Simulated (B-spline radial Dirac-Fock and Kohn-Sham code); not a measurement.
## Rn³⁸⁺: L3-M45M45 lines in intermediate coupling

System: radon as Rn³⁸⁺, [Kr] 4d10 4f2.

Input file task.json (cfg lists n, l and occupation; rrms is the nuclear radius in fm):

```json
{"items": [{
  "Z": 86,
  "q": 38,
  "cfg": [[1, 0, 2], [2, 0, 2], [2, 1, 6], [3, 0, 2], [3, 1, 6], [3, 2, 10], [4, 0, 2], [4, 1, 6], [4, 2, 10], [4, 3, 2]],
  "A": 222,
  "rrms": 5.6915,
  "do": ["binding", "quiet", "double"]
}]}
```

Launch: `python xray_run.py task.json out`

The computed values come from a B-spline atomic structure program: Dirac-Fock (average of configuration) total-energy differences with a finite nucleus, the Breit interaction including its frequency dependence, and self-energy and vacuum-polarisation corrections. The two-hole levels come from diagonalising the Coulomb interaction among the jj configurations; intensities are independent-particle Coulomb rates. Kinetic energies are from the vacuum level. Electron correlation is not included. Open outer shells are spectators and are not coupled to the holes.

```
kinetic energy (eV)  J  leading jj holes (weight)  leading LS term (weight)
             6876.9  0                M4M4 (0.99)                ³P0 (0.53)
             6905.4  2                M4M4 (1.00)                ³F2 (0.63)
             7024.3  4                M4M5 (1.00)                ¹G4 (0.85)
             7025.6  1                M4M5 (1.00)                ³P1 (1.00)
             7030.9  2                M4M5 (1.00)                ³P2 (0.51)
             7042.5  3                M4M5 (1.00)                ³F3 (1.00)
             7135.6  0                M5M5 (0.99)                ¹S0 (0.53)
             7159.5  2                M5M5 (1.00)                ¹D2 (0.49)
             7169.7  4                M5M5 (1.00)                ³F4 (0.85)
```

The intensity is shared as follows: 7024.3 eV 47.5 %, 7169.7 eV 25.2 %, 7159.5 eV 8.0 %, 7042.5 eV 7.9 %, 7030.9 eV 6.0 %, 6905.4 eV 2.7 %, 7135.6 eV 1.5 %, 7025.6 eV 0.5 %, 6876.9 eV 0.5 %.

The strongest line, by its leading LS label ¹G4, lies at 7024.3 eV. The mean weight of the leading component is 1.00 in jj and 0.71 in LS coupling, so jj labels describe these levels better.
